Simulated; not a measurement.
## Competing steps

Reactants: C₂H₉NSi (CN[SiH2]C) (brackets give SMILES or just the links). Saddle points were found for several chosen steps; others may exist. Gas-phase electronic energies, without zero-point energy, by CCSD(T) at an estimated basis limit (MP2 extrapolated from triple and quadruple zeta, plus CCSD(T) − MP2 in triple zeta); the program, def2-TZVPP and QZVPP, frozen cores, on PBE0-D4/def2-TZVP structures. Extrapolation: Hartree–Fock as exp(−7.88 √X), correlation as X^−2.97. No counterpoise correction.

Q: Rank the steps by the energy of their saddle points, lowest first, and give each saddle's height above the lowest. (An estimate is asked for; the value comes from the calculation.)
A. 1,1-elimination, to CH₄Si ([CH3][SiH]) + CH₅N ([CH3][NH2]), still joined by a dative N–Si bond (breaks or loosens H–Si, N–Si; forms H–N)
B. 1,2-elimination, to CH₄Si ([CH2][SiH2]) + CH₅N ([CH3][NH2]), still joined by a dative N–Si bond (breaks or loosens C–H, N–Si; forms H–N)
C. 1,2-elimination, to CH₅NSi ([CH3][N][SiH2]) + CH₄ (breaks or loosens C–Si, H–N; forms C–H)

A: By the calculation: B (0.0 kJ/mol), A (41.0 kJ/mol), C (89.7 kJ/mol). Heights count from the lowest.

The lowest of these saddles lies at 264.1 kJ/mol relative to the reactant.

Q: Does the lowest of these saddles lead to the lowest end structure (the products still in contact)? (A judgement: the text doesn't fix the answer.)

A: Computed: No: the step over a higher saddle ends lower. Relative to the reactant, the ends lie at 212.9 (CH₄Si ([CH2][SiH2]) + CH₅N ([CH3][NH2])); 158.5 (CH₄Si ([CH3][SiH]) + CH₅N ([CH3][NH2])); 207.6 (CH₅NSi ([CH3][N][SiH2]) + CH₄) kJ/mol.

The T1 diagnostic stays at or below 0.015. The restricted Hartree–Fock reference is unstable towards an unrestricted one at one or more of these structures.

For scale, one of the runs: CCSD(T)/def2-TZVPP, 261 basis functions, launched by `dft run in.yaml --threads 4 --pin off --events-out ev --progress --plain --max-ram 9574MiB`. Hardware: 4 CPU threads of an AMD EPYC, shared host. Wall time 3.8 min; peak host memory 6.1 GiB.
